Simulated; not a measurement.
Consider the redistribution: `OC[SiH2][SbH2]` + `C[SiH](N)O` → `C[SiH](O)[SbH2]` + `N[SiH2]CO`.

Program: an electronic-structure code. Geometries: PBE0-D4/def2-TZVP. ΔE: electronic, gas phase. CCSD(T)/CBS adds triple-zeta CCSD(T) − MP2 to the extrapolated MP2 energy (def2 sets, frozen cores). def2 core potentials past Kr. For Sb outer-core shells are correlated without core-valence functions, which leaves a few kJ/mol of doubt a bond. Each species was taken in one conformer, which may not be the lowest.

```
          species  CCSD(T)/CBS(def2) energy (Eh)
 `OC[SiH2][SbH2]`                     -646.51025
     `C[SiH](N)O`                     -461.32134
`C[SiH](O)[SbH2]`                     -646.58644
      `N[SiH2]CO`                     -461.23550
```

Q: Work out ΔE.

A: ΔE = (-646.58644) + (-461.23550) − (-646.51025) − (-461.32134) = 0.00965 Eh = +6.1 kcal/mol.

Largest T1 diagnostic among the species: 0.013.

Wall-clock times of runs on species here: PBE0-D4/def2-TZVP vibrational analysis (2 runs), 2.5 to 3.1 min each. They ran on 2 threads of Arm Neoverse V1 (where recorded). Some shared hosts; development build.
